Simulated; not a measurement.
Isolated molecules relaxed with PBE0-D4/def2-TZVP; ΔE leaves out vibrations. CCSD(T)/CBS adds triple-zeta CCSD(T) − MP2 to the extrapolated MP2 energy (def2 sets, frozen cores). This one scheme is used for every species. For Ge outer-core shells are correlated without core-valence functions, which leaves a few kJ/mol of doubt a bond. Scalar relativity is left out up to krypton. Each species was taken in one conformer, which may not be the lowest.

Reaction (formal exchange of groups at a Ge–O bond): `C#C[O][GeH2][CH3]` + `C1=CC1` → `[CH3][GeH2][C]1=CC1` + `C#CO`

```csv
species,CCSD(T)/CBS(def2) energy (Eh)
`C#C[O][GeH2][CH3]`,-2268.98836
`C1=CC1`,-116.45901
`[CH3][GeH2][C]1=CC1`,-2233.04753
`C#CO`,-152.38380
```

**Question.** Work out ΔE.

**Answer.** ΔE = (-2233.04753) + (-152.38380) − (-2268.98836) − (-116.45901) = 0.01604 Eh = +0.44 eV.

Largest T1 diagnostic among the species: 0.013.

In def2-TZVPP, CCSD(T) changes the Hartree–Fock value by −0.14 eV (the triples alone add −0.01 eV) and MP2 changes it by −0.14 eV.

Wall times of runs on species here: PBE0-D4/def2-TZVP vibrational analysis (2 runs), 9.5 to 10 s each. They ran on 4 threads of AMD EPYC 9R45 or Arm Neoverse V2. Shared hosts; development build.
